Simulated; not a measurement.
Task: Neutral curium: order these configurations by energy. Calculated with a radial shooting solver on a logarithmic mesh with Libxc functionals: scalar-relativistic Kohn-Sham, LDA (Slater exchange, Perdew-Wang correlation), spin-polarised, spherical densities, finite nucleus; Fermi nuclear charge, rms radius of each element as measured or else 0.836 A^(1/3) + 0.57 fm. Open shells are filled with parallel spins first. [Rn] 5f7 6d1 7s1 7p1; [Rn] 5f7 6d1 7s2; [Rn] 5f7 6d2 7s1; [Rn] 5f7 7s2 7p1; [Rn] 5f8 6d1 7s1; [Rn] 5f8 7s1 7p1; [Rn] 5f8 7s2.

Result: From the lowest, in eV above it: [Rn] 5f8 7s2 0.000; [Rn] 5f7 6d1 7s2 0.879; [Rn] 5f8 6d1 7s1 2.066; [Rn] 5f7 6d2 7s1 2.187; [Rn] 5f8 7s1 7p1 2.586; [Rn] 5f7 7s2 7p1 2.624; [Rn] 5f7 6d1 7s1 7p1 3.505.

Run times: 7 timed runs behind this took 0.52 to 8.7 s of wall time each (median 0.54 s), on one thread (processor not recorded).
